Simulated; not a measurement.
Ligand exchange: C2BrF5 + InH(CH3)Cl → C2ClF5 + InH(CH3)Br

Species: C2BrF5 `FC(F)(F)C(F)(F)Br`, singlet; InH(CH3)Cl, singlet; C2ClF5 (chloropentafluoroethane) `FC(F)(F)C(F)(F)Cl`, singlet; InH(CH3)Br, singlet. The partners trade Br for Cl: C–Br and In–Cl bonds give way to C–Cl and In–Br.

Shapes, held fixed at every level: PBE0-D4/def2-TZVP. Programs: an electronic-structure code. The zero-point and thermal change to 298 K, harmonic and unscaled (PBE0-D4/def2-TZVP), is +0.7 kJ/mol.

Q: Estimate ΔH(298 K) of this reaction.

A: MP2/def2-TZVPP gives ΔH(298 K) = -17.4 kJ/mol; the levels span -27.3 to -16.3. The median of the levels is -19.9. No measured value is set beside it here. For atoms past krypton def2 sets carry core potentials with scalar relativity. Relativity is left out for Br unless named. Correlated rows may include outer-core shells of Br, In, which these sets cover unevenly. Core time is wall time times threads, on shared x86 and Arm servers, and rough.

```csv
level,kind,ΔH(298 K) (kJ/mol),core time (sum over the molecules)
HF/def2-TZVPP,Hartree–Fock,-27.3,–
SPW92/def2-TZVPP,LDA,-19.9,27 s
PBE-D4/def2-TZVPP,GGA,-16.3,36 s
r2SCAN-D4/def2-TZVPP,meta-GGA,-18.2,69 s
BHLYP-D4/def2-TZVPP,global hybrid,-20.9,45 s
PBE0-D4/def2-TZVPP,global hybrid,-20.2,55 s
MP2/def2-TZVPP,perturbation theory,-17.4,–
```

Timing: 28 timed runs behind this (inputs of 7 to 8 atoms) took 1.6 s to 2 min of wall time each (median 5.5 s), on 2 to 4 threads of AMD EPYC 7R13 (where recorded), plus one NVIDIA H100 GPU for 3 of the runs. Some hosts and some GPUs were shared, and the program was a development build.
